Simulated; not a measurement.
All-electron atom: Cm2+ in [Rn] 5f7.5 7p0.5 (fractional occupations, a model configuration). All-electron calculation, scalar-relativistic Kohn-Sham, PBE, spin-polarised, spherical densities, finite nucleus; open shells are filled with parallel spins first (spin-orbit coupling, left out, can overturn this in heavy ions); Fermi nuclear charge, rms radius 5.8153 fm. Program: a radial shooting solver on a logarithmic mesh with Libxc functionals.

Radial electron density D(r) = 4 pi r^2 rho(r):

| r (bohr) | D(r) (e/bohr) | spin D(r) |
|---|---|---|
| 0.001893 | 57.95 | -0.000113 |
| 0.002221 | 68.29 | -0.000129 |
| 0.002627 | 80.17 | -0.000145 |
| 0.003083 | 92.12 | -0.000159 |
| 0.003618 | 104.2 | -0.000167 |
| 0.004246 | 115.9 | -0.000168 |
| 0.004983 | 126.2 | -0.000157 |
| 0.005847 | 134.3 | -0.000129 |
| 0.006917 | 139.5 | -0.0000779 |
| 0.008117 | 140.6 | -0.00000490 |
| 0.009526 | 138.1 | 0.0000912 |
| 0.01118 | 132.9 | 0.000204 |
| 0.01312 | 126.9 | 0.000315 |
| 0.01539 | 123.0 | 0.000395 |
| 0.01807 | 124.5 | 0.000389 |
| 0.02137 | 134.1 | 0.000209 |
| 0.02508 | 150.5 | -0.000229 |
| 0.02943 | 170.0 | -0.00101 |
| 0.03454 | 185.9 | -0.00213 |
| 0.04053 | 191.1 | -0.00318 |
| 0.04756 | 182.8 | -0.00284 |
| 0.05626 | 165.3 | 0.00286 |
| 0.06602 | 152.6 | 0.0213 |
| 0.07748 | 154.6 | 0.0671 |
| 0.09092 | 170.3 | 0.162 |
| 0.1067 | 184.5 | 0.334 |
| 0.1252 | 179.3 | 0.602 |
| 0.1481 | 151.1 | 0.973 |
| 0.1738 | 123.4 | 1.34 |
| 0.204 | 116.9 | 1.57 |
| 0.2394 | 129.4 | 1.50 |
| 0.2809 | 135.9 | 1.07 |
| 0.3296 | 117.9 | 0.432 |
| 0.3899 | 82.53 | -0.0153 |
| 0.4576 | 56.31 | 0.269 |
| 0.537 | 46.70 | 1.48 |
| 0.6302 | 44.75 | 3.33 |
| 0.7395 | 39.86 | 5.13 |
| 0.8678 | 31.02 | 6.16 |
| 1.018 | 22.67 | 6.13 |
| 1.205 | 16.79 | 5.15 |
| 1.414 | 12.82 | 3.76 |
| 1.659 | 9.107 | 2.36 |
| 1.947 | 5.604 | 1.28 |
| 2.285 | 2.894 | 0.624 |
| 2.681 | 1.275 | 0.316 |
| 3.172 | 0.5152 | 0.214 |
| 3.722 | 0.2657 | 0.189 |
| 4.368 | 0.1731 | 0.159 |
| 5.125 | 0.1090 | 0.107 |
| 6.015 | 0.05517 | 0.0550 |
| 7.058 | 0.02065 | 0.0206 |
| 8.35 | 0.004893 | 0.00489 |
| 9.798 | 0.0007862 | 0.000786 |

D(r) has 4 maxima, at r = 0.00786, 0.0399, 0.112, 0.272 bohr, and minima at 0.0162, 0.0704, 0.196 bohr, inside which lie 1.83, 10.80, 30.20 electrons.

Cost: the run behind this took 0.33 s (wall time) on one thread (processor not recorded).
